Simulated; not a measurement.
Starting geometry of a relaxation: ZnH2 (intended: bonds Zn1–H2, Zn1–H3), every atom displaced at random, sigma 0.30 A.

```xyz
3

Zn    -0.1741     0.0913    -0.3139
H      0.4933    -1.4702     0.4804
H     -0.3192     1.3788    -0.1664
```
Charge 0, spin multiplicity 3.

Level of theory: frozen-core MP2/def2-TZVP, unrestricted.

After 20 energy evaluations the energy has fallen by 175.6 kJ/mol and it ends as separated HZn + H (closest contact H2···H3 3.9 Å). The end point (Cs): shallow minimum of a very loose contact (lowest mode 36 cm⁻¹).

Final geometry:
```xyz
3

Zn    -0.7657     0.6513    -1.2963
H      1.0142    -2.0603     1.3126
H     -0.2485     1.4089    -0.0161
```

Another start of this set ends 9.38 kJ/mol lower at this level (the intended structure, bonds Zn1–H2, Zn1–H3; C2v). At the end point <S²> of the reference = 2.01. Frozen core orbitals: 5, fewer than the noble-gas cores hold. The multiplicity was held at 3; other spin states were not compared, and one may lie lower. Which piece holds the spin is not read from the run. Distances between the pieces and their soft modes are only loosely converged. Bonds are judged by distance (1.2 times the sum of covalent radii, 1.32 for bridging hydrogen, 1.5 where pieces are held stiffly; atoms across a flat four-ring of two O, N, S or halogen bridges, and doubly bridged s-block atoms, are not joined).
